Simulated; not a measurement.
Breaking the Ge1–H2 bond in GeH2 (SMILES [GeH2]) (multiplicity 1 held, fragments rigid). Energies count from the point at 1.599 Å.
Geometry at that point (charge 0, multiplicity 1):
```json
[
 {"atom": "Ge", "x (Å)": "0.0066", "y (Å)": "-0.0005", "z (Å)": "0.0658"},
 {"atom": "H", "x (Å)": "-0.1232", "y (Å)": "-1.1290", "z (Å)": "-1.0600"},
 {"atom": "H", "x (Å)": "-0.0886", "y (Å)": "1.1454", "z (Å)": "-1.0458"}
]
```

R- and RO- levels are restricted; in cc, def2 and unpolarised 6-31G sets they are followed outwards from rest. Active spaces are followed from a long bond inwards. Levels need not reach the same state.

Cores are frozen in the correlated methods. Filled d and f shells under p-block atoms count as core.

Run with an electronic-structure code. Each number belongs to the level named beside it.

R-PBE/cc-pVTZ gives 4.143 eV for the energy at R = 5.118 Å.

Predict the shift from PBE, with its sign, for: R-r2SCAN/cc-pVTZ, R-wB97X-V/cc-pVTZ, R-MP2/cc-pVTZ, R-CCSD(T)/cc-pVTZ, SC-NEVPT2 on CASSCF(2,2)/cc-pVTZ, FIC-MRCISD+Q on CASSCF(2,2)/cc-pVTZ.

R-r2SCAN/cc-pVTZ 0.361; R-wB97X-V/cc-pVTZ 1.675; R-MP2/cc-pVTZ 0.382; R-CCSD(T)/cc-pVTZ -1.654; SC-NEVPT2 on CASSCF(2,2)/cc-pVTZ -1.191; FIC-MRCISD+Q on CASSCF(2,2)/cc-pVTZ -1.015 eV. 3 of 6 lie above PBE; the widest gap is to R-wB97X-V/cc-pVTZ. At this distance restricted CCSD(T) has broken down (T1 = 0.18) and falls below both multireference levels: its value is a failure of the method, not the bond's true energy.

Doubts at one or more of the structures used: a restricted determinant that unrestricted orbitals would lower (R-PBE/cc-pVTZ, R-r2SCAN/cc-pVTZ, R-wB97X-V/cc-pVTZ, R-MP2/cc-pVTZ, R-CCSD(T)/cc-pVTZ); other coupled-cluster roots lie near (R-CCSD(T)/cc-pVTZ); T1 above 0.05 (R-CCSD(T)/cc-pVTZ).
